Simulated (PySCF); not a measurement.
Ga(Me)3(PH3) (C3H12GaP), SMILES P.[Ga]([CH3])([CH3])[CH3] (of its parts, which are bonded in the computed structure), neutral, multiplicity 1. Atoms are numbered in the order given.

```xyz
17

Ga     0.0000     0.0000     0.5761
C     -0.9121     1.7669     0.8069
H     -0.3339     2.5967     0.3687
H     -1.0225     1.9811     1.8843
H     -1.9236     1.7762     0.3691
C      1.9862    -0.0935     0.8069
H      2.2269    -0.1051     1.8843
H      2.5000     0.7778     0.3691
H      2.4158    -1.0092     0.3687
C     -1.0741    -1.6734     0.8069
H     -1.2045    -1.8760     1.8843
H     -0.5764    -2.5540     0.3691
H     -2.0819    -1.5876     0.3687
P      0.0000     0.0000    -2.1173
H     -1.2292     0.0503    -2.8293
H      0.5710    -1.0897    -2.8293
H      0.6582     1.0394    -2.8293
```
Charge 0, spin multiplicity 1.

Geometry: B3LYP-D3(BJ)/def2-SVP. The isomer is the one that the SMILES or the coordinates give; other isomers of the formula were not compared.

The numbers are results of HF/def2-TZVP in PySCF, not measurements.

ESP charges are fitted to the potential on shells at 1.4 to 2.0 van der Waals radii. Atomic charges (e):

| atom | meta-Löwdin | ESP fit | IAO | Mulliken | Löwdin |
|---|---|---|---|---|---|
| Ga1 | 0.65 | 1.05 | 0.84 | 0.66 | 0.07 |
| C2 | -0.57 | -0.81 | -0.72 | -0.59 | -0.51 |
| H3 | 0.09 | 0.13 | 0.11 | 0.11 | 0.11 |
| H4 | 0.09 | 0.15 | 0.12 | 0.11 | 0.12 |
| H5 | 0.09 | 0.13 | 0.11 | 0.11 | 0.11 |
| C6 | -0.57 | -0.86 | -0.72 | -0.59 | -0.51 |
| H7 | 0.09 | 0.16 | 0.12 | 0.11 | 0.12 |
| H8 | 0.09 | 0.14 | 0.11 | 0.11 | 0.11 |
| H9 | 0.09 | 0.14 | 0.11 | 0.11 | 0.11 |
| C10 | -0.57 | -0.85 | -0.72 | -0.59 | -0.51 |
| H11 | 0.09 | 0.16 | 0.12 | 0.11 | 0.12 |
| H12 | 0.09 | 0.14 | 0.11 | 0.11 | 0.11 |
| H13 | 0.09 | 0.14 | 0.11 | 0.11 | 0.11 |
| P14 | 0.27 | 0.11 | 0.36 | -0.10 | 0.43 |
| H15 | -0.01 | 0.02 | -0.04 | 0.08 | 0.00 |
| H16 | -0.01 | 0.03 | -0.04 | 0.08 | 0.00 |
| H17 | -0.01 | 0.03 | -0.04 | 0.08 | 0.00 |
